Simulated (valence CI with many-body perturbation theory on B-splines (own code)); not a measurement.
## Fl CVIII: electric-dipole lines

Method: relativistic CI+MBPT: five valence electrons over a frozen Dirac-Fock core [He], radial functions for each j: 11 s, 11 p, 10 d, 8 f, 5 g, 2 h, with the one-electron correlation potential Σ1 (screened to all orders), the two-electron term Σ2, the three-electron term Σ3, Breit, model QED; selected single and double excitations, second order for the rest, scaled by the run's own slope (own B-spline code, finite nucleus).

No measured spectrum was set against this ion. As an estimate, large intervals hold to a few tenths of a per cent, small ones and those within an open d or f shell to about a per cent. Among the levels kept, up to 5100 cm⁻¹ of a level comes from second order outside the variational space, and about a tenth of that is noise between levels of different J, which matters for small intervals. The start configuration was taken from a lighter ion of the sequence.

Lines 51 to 100 of 600 in falling wavelength, among levels below 38809 eV, chosen from the strongest by gf and those to the six lowest levels. Wavelengths and rates use the calculated energies. Electric multipoles are in the length gauge, E1 and E2 with the static RPA response of the core. Weak lines are less certain than strong ones. Lines between different terms over intervals too small for the method are left out, as are lines whose strength nearly cancels. The highest levels of a list are the least certain.

Levels are named by their leading jj configuration (3d3/2^4 stands for four electrons in 3d with j = 3/2), which in mixed levels can hold well under half, so a name can repeat and another be missing. Letters in brackets count levels of one name in rising energy.

```tsv
λ vac (nm)	Upper	Lower	A (s⁻¹)	log gf	Branch %
2.803	(2s^2 2p1/2^2 6p3/2) J=3/2	(2s^2 2p1/2^2 6s) J=1/2	5.62e+12	0.42	4.2
2.733	(2s^2 2p1/2^2 6g9/2) J=9/2	(2s 2p1/2^2 2p3/2 3d5/2) J=7/2 [b]	8.47e+09	-2.02	0.0
2.444	(2s 2p1/2 2p3/2^3) J=5/2	(2s^2 2p3/2^3) J=3/2	2.40e+10	-1.89	0.0
2.432	(2s 2p1/2^2 2p3/2 3d3/2) J=7/2	(2s^2 2p1/2 2p3/2 3d3/2) J=5/2 [b]	2.22e+10	-1.80	0.0
2.415	(2s 2p1/2^2 2p3/2 3d5/2) J=9/2	(2s^2 2p1/2 2p3/2 3d5/2) J=9/2	1.79e+10	-1.80	0.3
2.398	(2s 2p1/2^2 2p3/2 3d5/2) J=7/2 [a]	(2s^2 2p1/2 2p3/2 3d5/2) J=7/2 [b]	1.68e+10	-1.94	0.0
2.385	(2s 2p1/2^2 2p3/2 3d5/2) J=9/2	(2s^2 2p1/2 2p3/2 3d5/2) J=7/2 [a]	3.86e+10	-1.48	0.7
2.385	(2s 2p1/2^2 2p3/2 3d5/2) J=7/2 [a]	(2s^2 2p1/2 2p3/2 3d5/2) J=5/2 [b]	2.76e+10	-1.72	0.0
2.364	(2s 2p1/2^2 2p3/2 3s) J=5/2	(2s^2 2p1/2 2p3/2 3s) J=5/2	2.08e+10	-1.98	0.0
2.349	(2s 2p1/2^2 2p3/2 3p3/2) J=5/2 [a]	(2s^2 2p1/2 2p3/2 3p3/2) J=5/2 [b]	1.51e+10	-2.12	0.0
2.349	(2s 2p1/2^2 2p3/2 3d3/2) J=5/2 [a]	(2s^2 2p1/2 2p3/2 3d3/2) J=3/2 [a]	1.54e+10	-2.12	0.0
2.349	(2s 2p1/2^2 2p3/2 3p3/2) J=7/2	(2s^2 2p1/2 2p3/2 3p3/2) J=7/2	1.84e+10	-1.91	0.0
2.341	(2s 2p1/2^2 2p3/2 3p3/2) J=5/2 [a]	(2s^2 2p1/2 2p3/2 3p3/2) J=3/2 [b]	1.77e+10	-2.06	0.0
2.338	(2s 2p1/2^2 2p3/2 3d3/2) J=7/2	(2s^2 2p1/2 2p3/2 3d3/2) J=7/2	1.98e+10	-1.89	0.0
2.336	(2s 2p1/2^2 2p3/2 3p3/2) J=7/2	(2s^2 2p1/2 2p3/2 3p3/2) J=5/2 [a]	2.09e+10	-1.86	0.0
2.332	(2s 2p1/2^2 2p3/2 3s) J=5/2	(2s^2 2p1/2 2p3/2 3s) J=3/2 [a]	1.79e+10	-2.06	0.0
2.322	(2s 2p1/2^2 2p3/2 3d3/2) J=5/2 [a]	(2s^2 2p1/2 2p3/2 3d3/2) J=5/2 [a]	2.17e+10	-1.98	0.0
2.310	(2s 2p1/2^2 2p3/2 3d5/2) J=5/2 [a]	(2s^2 2p1/2 2p3/2 3d5/2) J=5/2 [a]	2.24e+10	-1.97	0.0
2.310	(2s 2p1/2^2 2p3/2 3d5/2) J=5/2 [a]	(2s^2 2p1/2 2p3/2 3d5/2) J=3/2 [a]	2.47e+10	-1.93	0.0
2.290	(2s 2p1/2^2 2p3/2 3d5/2) J=1/2	(2s^2 2p1/2 2p3/2 3d5/2) J=3/2 [b]	4.95e+10	-2.11	0.0
2.258	(2s 2p1/2^2 2p3/2 3p1/2) J=5/2	(2s^2 2p1/2 2p3/2 3p1/2) J=5/2	2.32e+10	-1.97	0.0
2.249	(2s 2p1/2^2 2p3/2 3p3/2) J=3/2 [a]	(2s^2 2p1/2 2p3/2 3p3/2) J=3/2 [a]	2.53e+10	-2.11	0.0
2.244	(2s 2p1/2^2 2p3/2 3p3/2) J=3/2 [a]	(2s^2 2p1/2 2p3/2 3p3/2) J=1/2 [a]	1.98e+10	-2.22	0.0
2.220	(2s 2p1/2^2 2p3/2 3d5/2) J=3/2 [a]	(2s^2 2p1/2 2p3/2 3d5/2) J=5/2 [a]	3.22e+10	-2.02	0.0
2.205	(2s 2p1/2^2 2p3/2 3p1/2) J=3/2 [a]	(2s^2 2p1/2 2p3/2 3p1/2) J=3/2 [a]	2.99e+10	-2.06	0.0
2.200	(2s 2p1/2^2 2p3/2 3p1/2) J=3/2 [a]	(2s^2 2p1/2 2p3/2 3p1/2) J=1/2	3.03e+10	-2.06	0.0
2.103	(2s 2p1/2^2 2p3/2^2) J=5/2	(2s^2 2p1/2 2p3/2^2) J=5/2	3.18e+10	-1.90	0.0
2.073	(2s 2p1/2^2 2p3/2 3p3/2) J=1/2 [a]	(2s^2 2p1/2 2p3/2 3p3/2) J=3/2 [a]	4.45e+10	-2.24	0.0
2.069	(2s 2p1/2^2 2p3/2^2) J=5/2	(2s^2 2p1/2 2p3/2^2) J=3/2	3.91e+10	-1.82	0.0
1.944	(2p1/2 2p3/2^4) J=1/2	(2s 2p3/2^4) J=1/2	8.94e+10	-1.99	0.0
1.863	(2s 2p1/2 2p3/2^3) J=3/2 [b]	(2s^2 2p3/2^3) J=3/2	3.89e+10	-2.09	0.0
1.858	(2s 2p1/2^2 2p3/2 3d5/2) J=3/2 [b]	(2s^2 2p1/2 2p3/2 3d5/2) J=1/2	5.78e+10	-1.92	0.0
1.856	(2s 2p1/2^2 2p3/2 3d5/2) J=7/2 [b]	(2s^2 2p1/2 2p3/2 3d5/2) J=5/2 [b]	2.34e+10	-2.01	0.0
1.852	(2p1/2^2 2p3/2^3) J=3/2	(2s 2p1/2 2p3/2^3) J=1/2	4.06e+10	-2.08	0.0
1.845	(2s 2p1/2^2 2p3/2 3d5/2) J=3/2 [b]	(2s^2 2p1/2 2p3/2 3d5/2) J=3/2 [b]	4.42e+10	-2.04	0.0
1.842	(2s 2p1/2^2 2p3/2 3d3/2) J=3/2 [b]	(2s^2 2p1/2 2p3/2 3d3/2) J=3/2 [b]	2.96e+10	-2.22	0.0
1.838	(2p1/2^2 2p3/2^3) J=3/2	(2s 2p1/2 2p3/2^3) J=3/2 [b]	5.92e+10	-1.92	0.0
1.825	(2s 2p1/2^2 2p3/2^2) J=1/2	(2s^2 2p1/2 2p3/2^2) J=1/2	1.06e+11	-1.98	0.0
1.819	(2s 2p1/2^2 2p3/2 3d3/2) J=5/2 [b]	(2s^2 2p1/2 2p3/2 3d3/2) J=5/2 [b]	2.26e+10	-2.17	0.0
1.797	(2s 2p1/2^2 2p3/2 3d5/2) J=5/2 [b]	(2s^2 2p1/2 2p3/2 3d5/2) J=7/2 [b]	6.75e+10	-1.71	0.0
1.790	(2s 2p1/2^2 2p3/2 3d5/2) J=5/2 [b]	(2s^2 2p1/2 2p3/2 3d5/2) J=5/2 [b]	3.13e+10	-2.04	0.0
1.784	(2s 2p1/2^2 2p3/2 3p3/2) J=3/2 [b]	(2s^2 2p1/2 2p3/2 3p3/2) J=5/2 [b]	6.63e+10	-1.90	0.0
1.782	(2s 2p1/2^2 2p3/2 3d5/2) J=3/2 [a]	(2s 2p1/2^2 2p3/2 3p3/2) J=3/2 [b]	3.39e+10	-2.19	0.0
1.779	(2s 2p1/2^2 2p3/2 3s) J=1/2	(2s^2 2p1/2 2p3/2 3s) J=3/2 [b]	7.68e+10	-2.14	0.0
1.766	(2s 2p1/2^2 2p3/2 3d3/2) J=5/2 [b]	(2s^2 2p1/2 2p3/2 3d3/2) J=7/2	8.06e+10	-1.65	0.0
1.754	(2s 2p1/2^2 2p3/2 3d5/2) J=7/2 [b]	(2s^2 2p1/2 2p3/2 3d5/2) J=9/2	7.67e+10	-1.55	0.0
1.746	(2s 2p1/2^2 2p3/2 3d3/2) J=3/2 [b]	(2s^2 2p1/2 2p3/2 3d3/2) J=5/2 [a]	5.80e+10	-1.97	0.0
1.738	(2s 2p1/2^2 2p3/2 3d5/2) J=5/2 [b]	(2s^2 2p1/2 2p3/2 3d5/2) J=3/2 [a]	4.08e+10	-1.96	0.0
1.738	(2s 2p1/2^2 2p3/2 3d5/2) J=7/2 [b]	(2s^2 2p1/2 2p3/2 3d5/2) J=7/2 [a]	2.35e+10	-2.07	0.0
1.727	(2s 2p1/2^2 2p3/2 3p3/2) J=5/2 [b]	(2s^2 2p1/2 2p3/2 3p3/2) J=7/2	7.24e+10	-1.71	0.0
```

Timing: a run of the calculation behind this took 74 s (wall time) on one thread of Arm Neoverse V1. The host was shared with other jobs.
